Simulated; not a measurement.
Spin polarisation of the 5f4 shell in Np+. Start: [Rn] 5f(up 2, down 2) 6d(up 0.5, down 0.5) 7s(up 0.5, down 0.5); electrons of 5f are moved from spin down to spin up, other shells keep equal spins. Method: scalar-relativistic Kohn-Sham, LDA (Slater exchange, Perdew-Wang correlation), spin-polarised, spherical densities, finite nucleus; Fermi nuclear charge, rms radius of each element as measured or else 0.836 A^(1/3) + 0.57 fm; computed with a radial shooting solver on a logarithmic mesh with Libxc functionals.

moment (Bohr magnetons)  E - E(0) (eV)  e(5f up) (eV)  e(5f down) (eV)  6d down minus up (eV)  7s down minus up (eV)  6p down minus up (eV)
0                                0.000        -10.642          -10.642                  0.000                  0.000                  0.000
1                               -0.125        -10.880          -10.381                  0.162                  0.079                  0.394
2                               -0.500        -11.094          -10.095                  0.324                  0.158                  0.789
3                               -1.124        -11.282           -9.784                  0.488                  0.239                  1.186
4                               -1.999        -11.445           -9.447                  0.653                  0.321                  1.586

At moment 4 the spin-polarisation energy is -1.999 eV and the 5f exchange splitting 1.998 eV, that is 0.499 eV per Bohr magneton; E = -I m^2/4 would give I = 0.500 eV.

Cost: 5 timed runs behind this needed 0.43 to 0.47 s of wall time each (median 0.46 s), on one thread (processor not recorded).
